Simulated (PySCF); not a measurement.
# Radial density of Ds¹⁰²⁺ (darmstadtium, charge +102)

UHF, [He] 2s2 2p4, high-spin 3P determinant. All numbers are calculated (PySCF 2.14, the spin-free X2C one-electron Hamiltonian (Gaussian nucleus), in an uncontracted even-tempered set (17 s from 100 bohr⁻², ratio 2.2; 14 p from 130 bohr⁻², ratio 2.2; 5 d from 500 bohr⁻², ratio 2.4; 5 f from 760 bohr⁻², ratio 2.4; 4 g from 1100 bohr⁻², ratio 2.4)).

```tsv
r (bohr)	4πr²ρ (e/bohr)	4πr²(ρα − ρβ)
0.0150	103.9	23.4969
0.0252	131.0	42.6234
0.0423	119.8	37.7902
0.0712	29.39	9.7255
0.120	0.8157	0.3054
0.201	0.0007537	0.0003
```

Densities and radii are taken from the X2C orbitals without a picture-change correction, which distorts them close to the nucleus.

Spin-orbit coupling is strong in this species (close to jj coupling), so the high-spin LS determinant is a model state, not a physical level.

Timing: the PySCF run behind this took 25 s (wall time) on one thread of Intel Xeon 6975P-C. The host was shared, so the time is rough. Work shared with other runs, such as the integrals, isn't counted.
